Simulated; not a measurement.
Reactions of Cl₂H₆N₂Si₂, SMILES `N[SiH2][Si](N)(Cl)Cl`.

Calculated with an electronic-structure code (gas phase, PBE0-D4/def2-TZVP geometries, no zero-point term in ΔE). CBS: MP2 limit from def2 TZ/QZ plus the TZ coupled-cluster correction, frozen cores. This one scheme is used for every species. DFT in def2-TZVPP. One conformer a species, not always the lowest.

```json
{"reaction": "`N[SiH2][Si](N)(Cl)Cl` + `N=C(F)S` → `N=C(F)S[SiH2]N` + `N[SiH](Cl)Cl`", "HF/CBS(def2) (kcal/mol)": "-19.6", "CCSD/CBS(def2) (kcal/mol)": "-17.5", "PBE-D4 (kcal/mol)": "-13.9", "ωB97X-V (kcal/mol)": "-16.9"}
{"reaction": "`N[SiH2][Si](N)(Cl)Cl` + `CCN` → `NCC[SiH2]N` + `N[SiH](Cl)Cl`", "HF/CBS(def2) (kcal/mol)": "-1.4", "CCSD/CBS(def2) (kcal/mol)": "0.3", "PBE-D4 (kcal/mol)": "4.6", "ωB97X-V (kcal/mol)": "1.3"}
{"reaction": "`N[SiH2][Si](N)(Cl)Cl` + H–F → `N[SiH2]F` + `N[SiH](Cl)Cl`", "HF/CBS(def2) (kcal/mol)": "-47.7", "CCSD/CBS(def2) (kcal/mol)": "-39.2", "PBE-D4 (kcal/mol)": "-32.3", "ωB97X-V (kcal/mol)": "-38.5"}
{"reaction": "`N[SiH2][Si](N)(Cl)Cl` + `C=C` → `C=C[SiH2]N` + `N[SiH](Cl)Cl`", "HF/CBS(def2) (kcal/mol)": "-4.9", "CCSD/CBS(def2) (kcal/mol)": "-2.1", "PBE-D4 (kcal/mol)": "1.6", "ωB97X-V (kcal/mol)": "-1.3"}
{"reaction": "`N[SiH2][Si](N)(Cl)Cl` + `C[SiH2]O` → `C[SiH2]O[SiH2]N` + `N[SiH](Cl)Cl`", "HF/CBS(def2) (kcal/mol)": "-39.9", "CCSD/CBS(def2) (kcal/mol)": "-33.1", "PBE-D4 (kcal/mol)": "-25.3", "ωB97X-V (kcal/mol)": "-31.3"}
{"reaction": "`N[SiH2][Si](N)(Cl)Cl` + `SS` → `N[SiH2]SS` + `N[SiH](Cl)Cl`", "HF/CBS(def2) (kcal/mol)": "-19.8", "CCSD/CBS(def2) (kcal/mol)": "-18.4", "PBE-D4 (kcal/mol)": "-15.4", "ωB97X-V (kcal/mol)": "-17.2"}
```

Task: Give the CCSD(T)/CBS values in the same order. (Best estimate.)

Result: the program gave: -17.4, 0.6, -37.9, -1.7, -32.1, -18.5 kcal/mol.

Largest T1 diagnostic: 0.014, for `N=C(F)S`.

Wall times of runs on species here (2 to 15 atoms): PBE-D4/def2-TZVPP single point (14 runs), 0.2 to 9.5 s each on 2 to 4 threads, plus one NVIDIA H100 GPU for one of the runs; PBE0-D4/def2-TZVP vibrational analysis (11 runs), 1.2 s to 6.3 min each on 2 to 4 threads. They ran on various AMD EPYC and Arm Neoverse processors (where recorded). Some hosts and some GPUs were shared with other jobs. The program was a development build.
